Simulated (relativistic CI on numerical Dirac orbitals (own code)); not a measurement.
## Electric-dipole lines of Ac70+

Computed by Dirac-Coulomb-Breit CI, separate exchange-only KLI orbitals for each configuration, QED by a radiative potential, unscaled Slater integrals (own radial code, finite nucleus).

CI space (outside the closed core [Ne]): 3s2.3p6.3d, 3s2.3p5.3d2, 3s.3p6.3d2, 3s2.3p6.4s, 3s2.3p6.4p, 3s2.3p6.4d, 3s2.3p5.3d.4s, 3s2.3p6.4f, 3s2.3p5.3d.4p, 3p6.3d3, 3p5.3d4, 3p5.3d3.4s. Double excitations out of closed p, d and f shells are left out; levels of such configurations are missing from the list, as are those of other unlisted configurations, and high levels can miss mixing partners. These lack a partner that the ground configuration has and come out too high: 3s2.3p5.3d.4p.

```csv
λ vac (nm),Lower,Upper,A (s⁻¹),E lower (eV),E upper (eV)
0.34226,3s2.3p6.3d 2D_5/2 [2],3s2.3p5.3d.4s 2D°_5/2 [170],5.62e+13,182.84,3805.32
0.34272,3s2.3p6.3d 2D_5/2 [2],3s2.3p5.3d.4s 4D°_7/2 [169],1.68e+13,182.84,3800.46
0.34306,3s2.3p6.3d 2D_3/2 [1],3s2.3p5.3d.4s 2D°_3/2 [107],6.79e+13,0.00,3614.08
0.34323,3s2.3p6.3d 2D_3/2 [1],3s2.3p5.3d.4s 2F°_5/2 [106],4.32e+13,0.00,3612.30
0.34370,3s2.3p6.3d 2D_5/2 [2],3s2.3p5.3d.4s 2D°_3/2 [168],3.55e+13,182.84,3790.22
0.34374,3s2.3p6.3d 2D_3/2 [1],3s2.3p5.3d.4s 4F°_5/2 [105],3.44e+13,0.00,3606.95
0.34391,3s2.3p6.3d 2D_3/2 [1],3s2.3p5.3d.4s 2P°_1/2 [104],5.89e+13,0.00,3605.17
0.34421,3s2.3p6.3d 2D_5/2 [2],3s2.3p5.3d.4s 2F°_7/2 [166],6.05e+13,182.84,3784.78
1.0016,3s2.3p6.3d 2D_3/2 [1],3s2.3p5.3d2 2D°_3/2 [34],2.53e+13,0.00,1237.82
1.0044,3s2.3p6.3d 2D_3/2 [1],3s2.3p5.3d2 2P°_1/2 [33],1.28e+13,0.00,1234.45
1.0045,3s2.3p6.3d 2D_5/2 [2],3s2.3p5.3d2 2P°_3/2 [42],1.68e+13,182.84,1417.11
1.0113,3s2.3p6.3d 2D_5/2 [2],3s2.3p5.3d2 2F°_7/2 [41],1.48e+13,182.84,1408.86
1.0149,3s2.3p6.3d 2D_5/2 [2],3s2.3p5.3d2 2D°_5/2 [40],1.64e+13,182.84,1404.51
1.0520,3s2.3p6.3d 2D_3/2 [1],3s2.3p5.3d2 4G°_5/2 [32],3.80e+12,0.00,1178.58
1.0618,3s2.3p5.3d2 2G°_7/2 [14],3s.3p6.3d2 2G_7/2 [56],4.01e+12,518.97,1686.67
1.0636,3s2.3p5.3d2 4F°_9/2 [25],3s.3p6.3d2 2F_7/2 [61],6.21e+12,698.70,1864.40
1.0652,3s2.3p5.3d2 4P°_5/2 [12],3s.3p6.3d2 2F_5/2 [55],5.21e+12,515.65,1679.56
1.0676,3s2.3p5.3d2 4D°_5/2 [8],3s.3p6.3d2 4F_5/2 [52],4.57e+12,498.29,1659.58
1.0683,3s2.3p5.3d2 2G°_7/2 [14],3s.3p6.3d2 2F_5/2 [55],7.88e+12,518.97,1679.56
1.0700,3s2.3p5.3d2 2H°_11/2 [13],3s.3p6.3d2 2G_9/2 [54],1.45e+13,516.72,1675.49
1.0726,3s2.3p5.3d2 4F°_5/2 [5],3s.3p6.3d2 4F_5/2 [44],6.30e+12,332.57,1488.52
1.0743,3s2.3p5.3d2 2G°_7/2 [6],3s.3p6.3d2 4F_5/2 [44],1.58e+13,334.42,1488.52
1.0745,3s2.3p5.3d2 4G°_11/2 [23],3s.3p6.3d2 4F_9/2 [59],1.43e+13,684.92,1838.82
1.0746,3s2.3p5.3d2 4D°_5/2 [17],3s.3p6.3d2 2P_3/2 [57],1.04e+13,535.86,1689.65
1.0752,3s2.3p5.3d2 2F°_7/2 [16],3s.3p6.3d2 2G_7/2 [56],4.55e+12,533.53,1686.67
1.0757,3s2.3p5.3d2 4D°_3/2 [3],3s.3p6.3d2 4F_3/2 [43],8.88e+12,323.53,1476.07
1.0758,3s2.3p5.3d2 2F°_7/2 [26],3s.3p6.3d2 2D_5/2 [60],1.39e+13,703.56,1856.07
1.0767,3s2.3p5.3d2 4G°_9/2 [9],3s.3p6.3d2 4F_7/2 [51],1.42e+13,503.06,1654.62
1.0767,3s2.3p5.3d2 4F°_7/2 [10],3s.3p6.3d2 4F_5/2 [52],9.41e+12,508.05,1659.58
1.0786,3s2.3p5.3d2 2P°_3/2 [7],3s.3p6.3d2 4P_1/2 [45],2.20e+13,366.15,1515.59
1.0805,3s2.3p5.3d2 4D°_1/2 [4],3s.3p6.3d2 4F_3/2 [43],5.78e+12,328.58,1476.07
1.0808,3s2.3p5.3d2 2G°_9/2 [18],3s.3p6.3d2 2G_7/2 [56],6.18e+12,539.52,1686.67
1.0814,3s2.3p5.3d2 4F°_7/2 [10],3s.3p6.3d2 4F_7/2 [51],4.56e+12,508.05,1654.62
1.0820,3s2.3p5.3d2 4D°_3/2 [11],3s.3p6.3d2 4F_5/2 [52],4.34e+12,513.69,1659.58
1.0842,3s2.3p5.3d2 4F°_5/2 [5],3s.3p6.3d2 4F_3/2 [43],8.17e+12,332.57,1476.07
1.0875,3s2.3p5.3d2 4F°_9/2 [25],3s.3p6.3d2 4F_9/2 [59],6.82e+12,698.70,1838.82
1.0914,3s2.3p5.3d2 2G°_9/2 [18],3s.3p6.3d2 2G_9/2 [54],6.55e+12,539.52,1675.49
1.0946,3s2.3p5.3d2 2F°_7/2 [28],3s.3p6.3d2 2F_7/2 [61],7.21e+12,731.70,1864.40
1.1126,3s2.3p5.3d2 2F°_5/2 [21],3s.3p6.3d2 2G_7/2 [56],6.54e+12,572.30,1686.67
2.1380,3s2.3p6.3d 2D_3/2 [1],3s2.3p5.3d2 2P°_1/2 [22],2.89e+12,0.00,579.91
2.1514,3s2.3p6.3d 2D_5/2 [2],3s2.3p5.3d2 2P°_3/2 [31],2.43e+12,182.84,759.13
2.1606,3s2.3p6.3d 2D_5/2 [2],3s2.3p5.3d2 2D°_5/2 [30],3.06e+12,182.84,756.69
2.1664,3s2.3p6.3d 2D_3/2 [1],3s2.3p5.3d2 2F°_5/2 [21],2.67e+12,0.00,572.30
2.1962,3s2.3p6.3d 2D_3/2 [1],3s2.3p5.3d2 2D°_3/2 [20],2.22e+12,0.00,564.54
2.2589,3s2.3p6.3d 2D_5/2 [2],3s2.3p5.3d2 2F°_7/2 [28],8.72e+11,182.84,731.70
```

Terms are leading LS components. Brackets give the number of a level in order of energy, since labels repeat. The list gives strong lines, with weight on those to low levels, without lines whose two gauges differ by over a factor of 2.5, among the lowest 200 of 570 levels, so that lines to higher ones, which can be the strongest, are missing. Levels whose partners in the same complex of configurations lie outside the list can be far off, and so can their lines. Rates are taken at the computed energies, electric ones in the length gauge.

At this charge energies of transitions that change n are usually good to better than 1 %, and those within a shell (Δn = 0) to a few per cent.

LS names give the leading component of a level, which can be under half, so a name can repeat, a term be missing and a line seem to break the LS rules.

Run time: the calculation behind this took 0.81 s on one thread of Arm Neoverse N1. The host was shared with other jobs.
